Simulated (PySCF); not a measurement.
These 3 structures share the formula C7H8P2. Level of theory: PBE0-D3(BJ)/def2-SVP geometry optimisation, gas phase (PySCF 2.14.0). Energies are electronic, without zero-point or thermal terms, for one conformer each. No frequencies were run at this level. Point groups hold within 0.08 Å.

Question: Order them by energy at this level, lowest first, and give relative energies in kJ/mol.
A. `[CH2:1]=[CH:2][c:3]1[cH:4][cH:5][p:6][c:7]([CH3:8])[p:9]1` with C1–C2–C3–C4 -1°
B. `[cH:1]1[cH:2][p:3][c:4]([CH:5]2[CH2:6][CH2:7]2)[cH:8][p:9]1` with P3–C4–C5–C6 38°
C. `[H]/[P:1]=[P:2]/[CH2:3][c:4]1[cH:5][cH:6][cH:7][cH:8][cH:9]1` with P1–P2–C3–C4 111°, P2–C3–C4–C5 -88°

Answer: C (0.0), A (91.0), B (108.2).

As drawn, the highest has a three-membered ring, which the lowest lacks.

```json
{"SMILES": "[H]/P=P/Cc1ccccc1", "E (Eh)": "-953.28102", "E rel (kJ/mol)": "0.0", "dipole (D)": "0.85", "point group": "C1", "A, B, C (MHz)": "2913, 614.6, 548.6"}
{"SMILES": "C=Cc1ccpc(C)p1", "E (Eh)": "-953.24637", "E rel (kJ/mol)": "91.0", "dipole (D)": "0.97", "point group": "–", "A, B, C (MHz)": "2259, 868.0, 629.6"}
{"SMILES": "c1cpc(C2CC2)cp1", "E (Eh)": "-953.23980", "E rel (kJ/mol)": "108.2", "dipole (D)": "0.96", "point group": "near Cs", "A, B, C (MHz)": "2485, 834.5, 656.8"}
```

Question: How do the relative energies change in single points at PBE0/pcSseg-1 (no added dispersion term) on the same geometries?

Answer: 
| SMILES | PBE0-D3(BJ)/def2-SVP (kJ/mol) | PBE0/pcSseg-1 (kJ/mol) | shift |
| --- | --- | --- | --- |
| [H]/P=P/Cc1ccccc1 | 0.0 | 0.0 | 0.0 |
| C=Cc1ccpc(C)p1 | 91.0 | 80.9 | -10.1 |
| c1cpc(C2CC2)cp1 | 108.2 | 104.0 | -4.2 |

Each column counts from its own lowest isomer. The order is unchanged; the largest shift is 10.1 kJ/mol.

Question: As an exercise, what shares would exp(−E/RT) give at 2000 K from these electronic energies alone (no entropy, no degeneracies)?

Answer: RT = 16.629 kJ/mol: [H]/P=P/Cc1ccccc1 99.4 %, C=Cc1ccpc(C)p1 0.4 %, c1cpc(C2CC2)cp1 0.1 %.

Wall times with 17 atoms in the input: PBE0/pcSseg-1 NMR shielding (3 runs), 40 to 56 s each; PBE0-D3(BJ)/def2-SVP geometry optimisation (3 runs), 1.8 to 3.1 min each. They ran on one thread of Arm Neoverse V1. Each time covers all that its run computed. The hosts were shared, so the times are rough.
